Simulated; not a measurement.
`CB[SiH](O)Cl` → `BC` + `O[Si]Cl`  (silylene formation by 1,1-elimination)

Computed with an electronic-structure code on PBE0-D4/def2-TZVP structures; ΔE is electronic, products minus reactants. CCSD(T)/CBS adds triple-zeta CCSD(T) − MP2 to the extrapolated MP2 energy (def2 sets, frozen cores). This one scheme is used for every species. DFT in def2-TZVPP. B3LYP here is the variant with VWN-RPA as its local correlation; programs differ in this. Each species was taken in one conformer, which may not be the lowest.

`CB[SiH](O)Cl`:

```xyz
11

C     1.197    1.019   -0.534
B     0.056    0.820    0.498
Si   -1.065   -0.844    0.584
O    -0.384   -2.218   -0.006
Cl   -2.654   -0.243   -0.621
H     1.316    2.049   -0.876
H     2.109    0.798    0.050
H     1.209    0.342   -1.390
H    -0.184    1.703    1.274
H    -1.632   -1.249    1.889
H     0.032   -2.176   -0.868
```

`BC`:

```xyz
7

B    -0.396    0.582   -0.526
C     0.232   -0.454    0.438
H    -0.857    0.244   -1.580
H    -0.375    1.753   -0.270
H    -0.154   -1.470    0.344
H     1.286   -0.502    0.108
H     0.264   -0.153    1.486
```

`O[Si]Cl`:

Cartesian coordinates in Å:
```
O 0.967 0.177 0.447
Si -0.606 0.442 0.815
Cl -1.568 -0.366 -0.881
H 1.208 -0.253 -0.380
```

CCSD(T)/CBS gives +1.19 eV.

Problem. Another level gave +1.28 eV. Which?
A. PBE0/def2-TZVPP
B. r2SCAN-D4/def2-TZVPP
C. B3LYP/def2-TZVPP
D. ωB97X-V/def2-TZVPP

Solution. D. ωB97X-V 1.28, PBE0 1.22, B3LYP 0.93, r2SCAN-D4 1.33 eV.

Largest T1 diagnostic among the species: 0.014.

In def2-TZVPP, CCSD(T) changes the Hartree–Fock value by +0.10 eV (the triples alone add +0.01 eV) and MP2 changes it by +0.19 eV. The D4 term adds +0.16 eV with B3LYP and +0.09 eV with PBE0; it sums over pairs of atoms, weighted by their polarisabilities, and B3LYP, whose exchange is more repulsive, gets the larger term. From PBE to PBE0 (25 % exact exchange), in def2-TZVPP and without D4, ΔE moves by +0.14 eV.

CCSD(T)/CBS has its own doubt, a few kJ/mol and more with outer-core shells, so smaller differences from it don't rank the levels.

Wall-clock times of runs on species here (4 to 11 atoms): PBE0-D4/def2-TZVPP single point (3 runs), 1.1 to 3.6 s each on 2 to 4 threads; r2SCAN-D4/def2-TZVPP single point (3 runs), 1.8 to 5.5 s each on 2 to 4 threads; wB97X-V/def2-TZVPP single point (3 runs), 2.6 to 9 s each on 2 to 4 threads; CCSD(T)/def2-TZVPP single point (3 runs), 4.7 s to 3 min each on 2 to 4 threads; PBE0-D4/def2-TZVP relaxation (3 runs), 9.5 to 90 s each on 2 to 4 threads; PBE0-D4/def2-TZVP vibrational analysis (2 runs), 26 to 38 s each on 2 threads. The processor was Arm Neoverse V1 (where recorded). Some hosts were shared with other jobs. The program was a development build.
